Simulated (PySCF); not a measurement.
Theory: PBE0/pcSseg-1 in PySCF (dipole) on a GFN2-xTB geometry, gas phase. One conformer each; commonest isotopes, rigid rotors.

Species:
1. `[CH:1]#[C:2][C:3]1([C:4]#[CH:5])[CH2:6][SiH2:7][CH2:8][S:9]1` with C2–C3–C6–Si7 -163°, C3–C6–Si7–C8 20°, C6–Si7–C8–S9 12°, Si7–C8–S9–C3 -33°
2. `[CH3:1][O:2][CH:3]1[CH:4]=[CH:5][CH2:6][CH:7]=[CH:8]1` with C1–O2–C3–C4 -159°, O2–C3–C4–C5 -147°, C4–C5–C6–C7 21°, C5–C6–C7–C8 -21°, O2–C3–C8–C7 144°
3. `[CH3:1][NH:2][Si@@H:3]([CH3:4])[NH:5][CH2:6][C:7]([F:8])([F:9])[F:10]` with C1–N2–Si3–C4 -59°, N2–Si3–N5–C6 -171°, Si3–N5–C6–C7 -74°

Rotational constants (MHz) and dipole components (D):

```csv
set,A,B,C,μa,μb,μc
P,4743,1451,1161,0.33,0.84,1.09
Q,1694,986.9,929.1,1.15,0.82,0.99
R,2198,569.8,528.6,2.29,0.06,1.31
```

Which set belongs to which species?

P = 2, Q = 1, R = 3.

- 1 (set Q): mass 152.0 u, 9 heavy atoms, longest extent 7.1 Å, C1, asymmetric top, Ia, Ib, Ic = 298.3, 512.1, 543.9 u·Å².
- 2 (set P): mass 110.1 u, 8 heavy atoms, longest extent 6.9 Å, C1, asymmetric top, Ia, Ib, Ic = 106.5, 348.3, 435.4 u·Å².
- 3 (set R): mass 172.1 u, 10 heavy atoms, longest extent 7.6 Å, C1, near-prolate asymmetric top, Ia, Ib, Ic = 229.9, 886.9, 956.1 u·Å².

Each constant is 505379 MHz·u·Å² over a principal moment. Point groups hold within 0.08 Å; constants that symmetry makes equal can differ a little in the computed geometry, and forbidden dipole components can keep a residue. No structure here is proved a minimum.

Cost: 3 timed runs behind this (PBE0/pcSseg-1 NMR shielding; inputs of 17 to 21 atoms) took 24 to 71 s of wall time each, on one thread of Arm Neoverse N1 or Intel Xeon Platinum 8259CL (where recorded). Some hosts were shared with other jobs.
